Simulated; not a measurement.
C₃GaN₃O₃, SMILES `O=C=[N][Ga]([N]=C=O)[N]=C=O`. The species carries charge 0 and has multiplicity 1. Geometry: relaxed with PBE0-D4/def2-TZVP. It is one conformer, not always the lowest.

```xyz
10

O     3.887    0.637   -0.460
C     2.727    0.661   -0.505
N     1.530    0.747   -0.603
Ga    0.000    0.000    0.000
N    -1.596    0.628   -0.567
C    -2.083    1.462   -1.286
O    -2.623    2.239   -1.959
N     0.066   -1.374    1.170
C    -0.644   -2.122    1.791
O    -1.264   -2.877    2.420
```

Question: What is the dipole moment at ωB97M-V/def2-TZVPP? (Estimate.)

Answer: The calculation gave: 0.00 D, zero by symmetry or nearly so.

Question: Give the Mulliken charges with ωB97M-V, r2SCAN, PBE in def2-TZVPP. (Estimate.)

Answer: the program gave:
```json
{"atom": "O1", "ωB97M-V": "-0.22", "r2SCAN": "-0.21", "PBE": "-0.15"}
{"atom": "C2", "ωB97M-V": "0.32", "r2SCAN": "0.30", "PBE": "0.17"}
{"atom": "N3", "ωB97M-V": "-0.31", "r2SCAN": "-0.29", "PBE": "-0.17"}
{"atom": "Ga4", "ωB97M-V": "0.61", "r2SCAN": "0.61", "PBE": "0.45"}
{"atom": "N5", "ωB97M-V": "-0.31", "r2SCAN": "-0.29", "PBE": "-0.17"}
{"atom": "C6", "ωB97M-V": "0.32", "r2SCAN": "0.30", "PBE": "0.17"}
{"atom": "O7", "ωB97M-V": "-0.22", "r2SCAN": "-0.21", "PBE": "-0.15"}
{"atom": "N8", "ωB97M-V": "-0.31", "r2SCAN": "-0.29", "PBE": "-0.17"}
{"atom": "C9", "ωB97M-V": "0.32", "r2SCAN": "0.30", "PBE": "0.17"}
{"atom": "O10", "ωB97M-V": "-0.22", "r2SCAN": "-0.21", "PBE": "-0.15"}
```

Wall times of runs on this molecule (10 atoms): PBE0-D4/def2-TZVPP single point, 7.5 s; B97M-V/def2-TZVPP single point, 7.5 s; wB97M-V/def2-TZVPP single point, 11 s; PBE0-D4/def2-TZVP relaxation, 58 s; PBE0-D4/def2-TZVP vibrational analysis, 3.5 min. They ran on one NVIDIA H100 GPU, with 2 threads of AMD EPYC 7R13. The hosts and some GPUs were shared with other jobs. The program was a development build.
